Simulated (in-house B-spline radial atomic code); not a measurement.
# RPA and G0W0 on SCAN: Ts²⁺

Configuration [Rn] 5f14 6d10 7s2 7p3, highest spin, mean-field start SCAN. Computed with a B-spline radial code for spherical atoms: all electrons, scalar-relativistic (spin-free one-electron X2C), finite nucleus, each spin shell either full or empty, empty states to l = 9 with an (l + 1/2)⁻⁴ tail; G0W0 by contour deformation at full frequency.

The configuration is carried over from the isoelectronic series.

Without the two-electron picture change, the correlation of inner shells comes somewhat too large for so heavy an element.

Spin-orbit coupling, left out, splits p levels strongly here.

Command:
```bash
python run_gw.py task.json out
```
Settings (radii: box in bohr, nucleus in fm):
```
Z                        117
electrons                115
configuration            [Rn] 5f14 6d10 7s2 7p3
hamiltonian              x2c
method                   scan,scan
lmax                     9
rms_radius               6.1289
spin_polarised           True
box_radius               17.55
intervals                68
```

Run time, properties included: 8.4 s on 1 thread of Intel(R) Xeon(R) 6975P-C, on a shared host.

Energies (hartree):

```json
{"term": "mean-field total", "value": "-53046.97260"}
{"term": "Hartree-Fock functional on these orbitals", "value": "-53028.55385"}
{"term": "direct second order", "value": "-12.837"}
{"term": "second-order exchange", "value": "3.0628"}
{"term": "SOSEX correction", "value": "2.915"}
```

What is the RPA correlation energy, and what remains with SOSEX?

RPA gives -11.354 hartree (-2.69 eV per electron); RPA + SOSEX gives -8.4393, and the second-order doubles -9.7741 hartree (no singles). SOSEX takes back 26 % of the RPA value.

Quasi-particle levels (eV):

```
  level  occupied  mean field  Σx - vxc     Σc  QP weight     G0W0
  7p up       yes     -23.154     -3.51      ?          ?        ?
7s down       yes      -40.21     -4.05  -1.50      0.921   -45.77
7p down        no     -19.635      5.21  -2.36      0.941  -16.785
```

G0W0 = mean field + (Σx - vxc) + Σc, with Σc (partial-wave tail included) taken at the quasi-particle energy. Only the outer levels were computed. Levels of low weight are left out.

Where does G0W0 put 7p up?

At -27.273 eV, with Σc = -0.61 eV and a quasi-particle weight of 0.942.
